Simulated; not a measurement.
Values are calculated unless marked as measured or tabulated.
The tin ion Sn3+, 47 electrons, occupied as [Kr] 4d10 5s1.

Level of theory: Dirac Kohn-Sham, BLYP, spin-unpolarised, spherical densities, finite nucleus; Fermi nuclear charge, rms radius 4.6519 fm (a radial shooting solver on a logarithmic mesh with Libxc functionals).

Energy parts (eV):
| part | energy |
|---|---|
| total | -168100.039 |
| kinetic | 177004.056 |
| electron-nucleus | -406641.931 |
| Hartree | 66029.915 |
| exchange-correlation | -4492.080 |

Orbitals (lengths in bohr, moments of r in powers of bohr; <r^-3> diverges for s and p1/2; r(max) is where P^2 peaks):
orbital  occ.  eigenvalue (eV)     <r^2>   r(max)      <r^4>  <r^-3>  small-component weight
1s1/2       2        -29027.78  0.001143  0.01877  3.406e-06       -                3.37e-02
2s1/2       2        -4406.026   0.01851   0.1062  0.0005912       -                7.14e-03
2p1/2       2        -4118.095   0.01376  0.08178  0.0003810       -                7.16e-03
2p3/2       4        -3887.335   0.01506  0.08630  0.0004478    4303                6.84e-03
3s1/2       2        -873.8521    0.1317   0.3078    0.02649       -                2.06e-03
3p1/2       2        -756.8420    0.1266   0.2941    0.02570       -                2.01e-03
3p3/2       4        -714.7140    0.1351   0.3044    0.02917   800.7                1.92e-03
3d3/2       4        -507.7299    0.1161   0.2492    0.02493   125.8                1.80e-03
3d5/2       6        -499.0323    0.1186   0.2522    0.02595   117.4                1.78e-03
4s1/2       2        -163.1121    0.7573   0.7455     0.8542       -                5.58e-04
4p1/2       2        -124.1735    0.8538   0.7714      1.129       -                4.97e-04
4p3/2       4        -116.5592    0.9133   0.7960      1.293   144.7                4.70e-04
4d3/2       4         -55.5008     1.364   0.8795      3.316   15.79                3.28e-04
4d5/2       6         -54.4360     1.398   0.8890      3.488   14.58                3.21e-04
5s1/2       1         -36.1340     5.065    1.897      37.63       -                9.63e-05

The highest occupied level is 5s1/2 at -36.134 eV. The electron density at the nucleus is 1.912e+05 e/bohr^3. The density falls to 0.001 e/bohr^3 at r = 3.33 bohr. Summed over all electrons, <r^2> = 28.14 bohr^2, which gives a Langevin (diamagnetic) susceptibility term of -22.3 x 10^-6 cm^3/mol. For comparison, the ionisation energy in NIST's Atomic Spectra Database is 40.74 eV (measured). In exact Kohn-Sham theory the highest level is minus the ionisation energy, but local and semilocal functionals leave it too shallow, through self-interaction and a potential that decays too fast; potentials with the right tail come closer.

Beside tabulated values, note that spin-unpolarised runs miss the spin-polarisation part of the exchange energy of open shells.

Cost: the run behind this took 0.16 s on one thread of Arm Neoverse N1. The host was shared with other jobs, which can slow a run.
